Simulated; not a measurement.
Relaxation path of CH5BO (intended: SMILES BOC) (every atom displaced at random, sigma 0.30 A). Method: PBE/def2-TZVP, restricted as run.

```xyz
8

B      0.6788    -0.0503     0.3116
O     -0.1376    -0.6736     1.0458
C     -0.9443     0.3947    -0.5150
H      2.0094    -1.2494     0.0708
H      2.4110     0.3901     0.4627
H     -1.1269     1.6707    -0.1782
H     -1.1225    -0.5061    -1.4243
H     -1.7679     0.0239     0.2267
```
Charge 0, spin multiplicity 1.

Energy above the end point at the optimiser's evaluations (trial steps that it rejected included):

(evaluation, kcal/mol): (1, 214.81); (9, 4.89); (16, 0.46); (24, 0.26); (31, 0.20); (39, 0.17); (46, 0.09); (54, 0.04); (61, 0.02); (69, 0.01); (76, 0.00); (84, 0.00)

Distances along the way (Å):

| evaluation | O2–H5 | B1–H4 | B1–H5 | O2–C3 |
|---|---|---|---|---|
| 1 | 2.82 | 1.81 | 1.79 | 2.06 |
| 17 | 3.43 | 3.59 | 3.24 | 2.75 |
| 34 | 2.91 | 3.65 | 3.11 | 2.75 |
| 50 | 2.64 | 4.28 | 3.57 | 2.76 |
| 67 | 2.64 | 4.53 | 3.79 | 2.75 |
| 84 | 2.64 | 4.61 | 3.86 | 2.75 |

Outcome: it ends as a complex of CH3BO + H2 (closest contact O2···H5 2.6 Å), SMILES CB=O.[H][H]; very flat minimum (lowest mode 14 cm⁻¹; its symmetry is not resolved) (C3v). Distances between the pieces and their soft modes are only loosely converged. The intended structure (SMILES BOC) lies 12.9 kcal/mol higher at this level.
